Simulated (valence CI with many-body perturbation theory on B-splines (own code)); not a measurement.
# From CI to CI+MBPT in Rn⁵³⁺

Computed by configuration interaction combined with many-body perturbation theory (CI+MBPT): five valence electrons over a frozen Dirac-Fock core [Ar] 3d10, a basis of 9 s, 9 p, 8 d, 6 f, 3 g, 1 h functions for each j, with the one-electron correlation potential Σ1, the two-electron term Σ2, the three-electron term Σ3, Breit, model QED; selected CI, second order for the rest (own B-spline code, finite nucleus).

No measured spectrum was set against this ion. As an estimate, large intervals hold to a few tenths of a per cent, small ones and those within an open d or f shell to about a per cent. Among the levels kept, up to 350 cm⁻¹ of a level comes from second order outside the variational space, and about a tenth of that is noise between levels of different J, which matters for small intervals.

Each rung adds one term. CI alone is the Dirac-Coulomb CI over the frozen core; QED comes last and gives the full result, which names the levels. Energies are above (4s^2 4p1/2^2 4p3/2) J=3/2 on the same rung, in × 10³ cm⁻¹.

Levels are named by their leading jj configuration (3d3/2^4 stands for four electrons in 3d with j = 3/2), which in mixed levels can hold well under half, so a name can repeat and another be missing. Letters in brackets count levels of one name in rising energy.

```tsv
Level	CI alone	+ Σ1	+ Σ2	+ Σ3	+ Breit	Full
(4s^2 4p1/2^2 4d3/2) J=3/2	1606.0	1603.6	1601.5	1601.8	1598.2	1594.1
(4s^2 4p1/2 4p3/2^2) J=3/2	1676.4	1679.6	1682.7	1682.9	1664.2	1665.5
(4s^2 4p1/2 4p3/2^2) J=5/2	1732.0	1735.1	1737.5	1737.6	1718.0	1719.4
(4s^2 4p1/2 4p3/2^2) J=1/2	1801.1	1804.3	1805.8	1805.7	1787.2	1788.5
(4s^2 4p1/2^2 4d5/2) J=5/2	2045.0	2043.8	2038.6	2038.8	2027.9	2024.6
(4s 4p1/2^2 4p3/2^2) J=5/2	2740.7	2742.5	2744.5	2745.1	2739.9	2723.5
(4s 4p1/2^2 4p3/2^2) J=1/2	2894.5	2896.4	2895.5	2895.7	2891.2	2874.9
(4s 4p1/2^2 4p3/2^2) J=3/2	2913.2	2915.0	2911.9	2912.3	2906.6	2890.9
(4s^2 4p1/2 4p3/2 4d3/2) J=5/2 [a]	3273.4	3274.1	3275.3	3275.8	3252.6	3249.8
(4s^2 4p1/2 4p3/2 4d3/2) J=3/2 [a]	3280.9	3281.6	3282.2	3282.8	3260.1	3257.1
(4s^2 4p1/2 4p3/2 4d3/2) J=1/2 [a]	3280.8	3281.5	3282.4	3283.0	3260.8	3258.0
(4s^2 4p1/2 4p3/2 4d3/2) J=7/2	3330.9	3331.6	3332.4	3332.8	3308.5	3305.7
(4s^2 4p1/2 4p3/2 4d3/2) J=5/2 [b]	3485.3	3486.1	3478.9	3478.8	3455.8	3452.9
(4s^2 4p3/2^3) J=3/2	3487.7	3494.0	3498.6	3498.6	3461.3	3463.9
(4s^2 4p1/2 4p3/2 4d3/2) J=3/2 [b]	3505.4	3506.3	3496.7	3496.6	3475.0	3471.2
(4s^2 4p1/2 4p3/2 4d3/2) J=1/2 [b]	3512.9	3513.7	3505.3	3505.3	3483.5	3480.2
(4s^2 4p1/2 4p3/2 4d5/2) J=7/2 [a]	3637.7	3639.6	3640.5	3641.2	3611.6	3609.7
(4s^2 4p1/2 4p3/2 4d5/2) J=9/2	3701.3	3703.3	3703.7	3704.1	3673.0	3671.2
(4s^2 4p1/2 4p3/2 4d5/2) J=3/2 [a]	3701.8	3703.8	3702.4	3702.9	3673.7	3671.5
(4s^2 4p1/2 4p3/2 4d5/2) J=5/2 [a]	3723.2	3725.2	3723.8	3724.2	3694.1	3692.0
(4s^2 4p1/2^2 4f5/2) J=5/2	3810.6	3808.9	3803.8	3802.7	3788.1	3783.7
(4s^2 4p1/2 4p3/2 4d5/2) J=5/2 [b]	3837.9	3839.8	3831.4	3831.3	3802.3	3800.1
(4s^2 4p1/2 4p3/2 4d5/2) J=7/2 [b]	3845.2	3847.1	3841.2	3841.2	3810.4	3808.5
(4s^2 4p1/2 4p3/2 4d5/2) J=3/2 [b]	3868.6	3870.5	3865.9	3865.7	3836.4	3834.4
(4s^2 4p1/2 4p3/2 4d5/2) J=1/2	3884.7	3886.6	3880.4	3880.2	3851.7	3849.4
(4s^2 4p1/2^2 4f7/2) J=7/2	3942.9	3942.2	3937.0	3935.6	3916.3	3912.3
(4s 4p1/2^2 4p3/2 4d3/2) J=5/2 [a]	4319.2	4318.6	4319.9	4320.8	4312.5	4291.7
(4s 4p1/2^2 4p3/2 4d3/2) J=3/2 [a]	4325.9	4325.3	4326.0	4326.9	4319.1	4298.2
(4s 4p1/2^2 4p3/2 4d3/2) J=1/2 [a]	4327.1	4326.5	4327.6	4328.5	4321.3	4300.4
(4s 4p1/2^2 4p3/2 4d3/2) J=7/2	4374.5	4374.0	4374.8	4375.4	4365.9	4345.2
(4s 4p1/2^2 4p3/2 4d3/2) J=3/2 [b]	4466.3	4465.8	4462.9	4463.7	4454.8	4434.4
```

(1) How does the ionisation energy move along the ladder, and which term matters most?

## Answers

(1) CI alone 3152.4, + Σ1 3154.0, + Σ2 3154.4, + Σ3 3154.1, + Breit 3151.4, + QED 3151.1 eV. The largest step is Breit, -2.7 eV. NIST lists 3149 ± 5 eV (theoretical).

The run behind this took 3.8 min on one thread of Arm Neoverse V1. The host was shared, so the time is rough.
